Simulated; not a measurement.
Gas-phase electronic energies from the program, PBE0-D4/def2-TZVP geometries. CBS: MP2 limit from def2 TZ/QZ plus the TZ coupled-cluster correction, frozen cores. This one scheme is used for every species. DFT in def2-TZVPP. Triplets are unrestricted, without spin–orbit coupling. One conformer a species, not always the lowest.

Reaction (formal loss of a carbene): `C[Si](F)([SiH3])S` → `[CH2]` (triplet) + `F[SiH]([SiH3])S`

| level | ΔE (kJ/mol) |
| --- | --- |
| B2PLYP | 476.9 |
| CCSD(T)/def2-TZVPP | 476.0 |

Problem. What does CCSD(T)/CBS give? (Estimate.)

Solution. The program gave: +488.3 kJ/mol. The listed levels differ from it by -11.4, -12.3 kJ/mol.

Largest T1 diagnostic among the species: 0.013.

In def2-TZVPP, CCSD(T) changes the Hartree–Fock value by +141.6 kJ/mol (the triples alone add +11.9 kJ/mol) and MP2 changes it by +156.9 kJ/mol. The D4 term adds +13.3 kJ/mol with B3LYP and +7.3 kJ/mol with PBE0; it sums over pairs of atoms, weighted by their polarisabilities, and B3LYP, whose exchange is more repulsive, gets the larger term.

B3LYP here is the variant with VWN-RPA as its local correlation; programs differ in this.

CCSD(T)/CBS has its own doubt, a few kJ/mol and more with outer-core shells, so smaller differences from it don't rank the levels.

Wall-clock times of runs on species here (3 to 12 atoms): PBE0-D4/def2-TZVPP single point (3 runs), 0.5 to 3.8 s each; CCSD(T)/def2-TZVPP single point (3 runs), 1 s to 3.6 min each. They ran on 2 to 4 threads of various AMD EPYC, Arm Neoverse and Intel Xeon processors. The hosts were shared with other jobs. The program was a development build.
